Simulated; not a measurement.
A structure relaxed at PBE-D4/def2-SVP, charge 1, singlet:

Cartesian coordinates in Å:
```
Nb 5.115 2.505 -0.271
C -0.063 -0.030 0.002
C -3.528 -1.754 0.210
C 2.245 1.122 -0.139
C 1.099 0.550 -0.069
C -2.369 -1.178 0.141
C 3.423 1.716 -0.215
C -1.211 -0.601 0.072
C -4.710 -2.330 0.271
```

(1) Give its formula and point group.

(2) Summarise the bond lengths by kind (pairs closer than 1.2 times the sum of covalent radii, bridged metal pairs left out).

Answers

(1) the cluster NbC8⁺. Point group C∞v (tolerance 0.1 Å).

(2) 7 × C–C 1.28 to 1.32 Å; 1 × C–Nb 1.87 Å. The metal has 1 neighbour: C 1.87 Å.

In the def2 sets Nb takes a core potential; there is no spin–orbit coupling. The restricted singlet is unstable towards broken spin symmetry in Hartree–Fock (as tested in another run); at PBE-D4/def2-SVP this wasn't settled. An occupied level of the charge 1 singlet lies above an empty one (by up to 0.26 eV), so this SCF solution is probably not the lowest. The relaxation made no stability test and no search for a lower SCF solution. No other spin state of charge 1 was run. Another isomer (singlet) lies 1.65 eV lower at PBE0-D4/def2-TZVP; other spin states weren't run for this one.

Time and hardware: the PBE-D4/def2-SVP relaxation behind this (9 atoms in its input) needed 57 s on 4 threads of Intel Xeon at 2.6 GHz. The command was `dft run in.yaml --threads 4 --pin off --events-out ev --progress --plain --max-ram 4787MiB`. The host was shared, and the program was a development build.
